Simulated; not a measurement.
The americium ion Am34+, 61 electrons, occupied as [Kr] 4d10 4f14 5s1. All-electron calculation, Dirac Kohn-Sham, BLYP, spin-unpolarised, spherical densities, finite nucleus; Fermi nuclear charge, rms radius 5.9048 fm. Program: a radial shooting solver on a logarithmic mesh with Libxc functionals.

Normalised radial functions P(r) = r R(r) (large component), r in bohr:

r	4p1/2	4f5/2
0.000891	0.0575	0.0000
0.001021	0.0649	0.0000
0.00116	0.0728	0.0000
0.001319	0.0818	0.0000
0.001499	0.0921	0.0000
0.001717	0.1045	0.0000
0.001952	0.1180	0.0000
0.002218	0.1335	0.0000
0.002541	0.1523	0.0000
0.002888	0.1728	0.0000
0.003283	0.1963	0.0000
0.003761	0.2249	0.0000
0.004274	0.2558	0.0000
0.004858	0.2910	0.0000
0.005521	0.3308	0.0001
0.006326	0.3786	0.0001
0.00719	0.4288	0.0002
0.008171	0.4842	0.0003
0.009362	0.5480	0.0005
0.01064	0.6119	0.0007
0.01209	0.6778	0.0011
0.01385	0.7471	0.0018
0.01575	0.8078	0.0027
0.0179	0.8591	0.0042
0.02034	0.8945	0.0065
0.0233	0.9060	0.0103
0.02649	0.8829	0.0156
0.0301	0.8174	0.0236
0.03449	0.6917	0.0363
0.0392	0.5143	0.0538
0.04455	0.2784	0.0790
0.05104	-0.0292	0.1171
0.05801	-0.3549	0.1671
0.06593	-0.6868	0.2348
0.07494	-0.9849	0.3242
0.08585	-1.2106	0.4469
0.09758	-1.2847	0.5912
0.1109	-1.1826	0.7633
0.1271	-0.8595	0.9727
0.1444	-0.3682	1.1857
0.1641	0.2510	1.3999
0.188	0.9507	1.6077
0.2137	1.5373	1.7613
0.2429	1.9533	1.8523
0.2761	2.1345	1.8633
0.3163	2.0578	1.7787
0.3595	1.7797	1.6135
0.4086	1.3863	1.3822
0.4681	0.9453	1.0934
0.532	0.5859	0.8137
0.6046	0.3206	0.5573
0.6927	0.1452	0.3356
0.7873	0.0587	0.1858
0.8948	0.0199	0.0906
1.017	0.0056	0.0383
1.165	0.0011	0.0128
1.324	0.0002	0.0038
1.505	0.0000	0.0009
1.724	0.0000	0.0001
1.96	0.0000	0.0000

4p1/2: eigenvalue -2399.2 eV, 2 radial nodes at r = 0.0504, 0.156 bohr, <r> = 0.298 bohr, 90 % of the charge inside 0.431 bohr. 4f5/2: eigenvalue -1442.0 eV, 0 radial nodes, <r> = 0.317 bohr, 90 % of the charge inside 0.484 bohr.

Time and hardware: the calculation behind this took 0.19 s (wall time) on one thread of Arm Neoverse N1. The host was shared with other jobs.
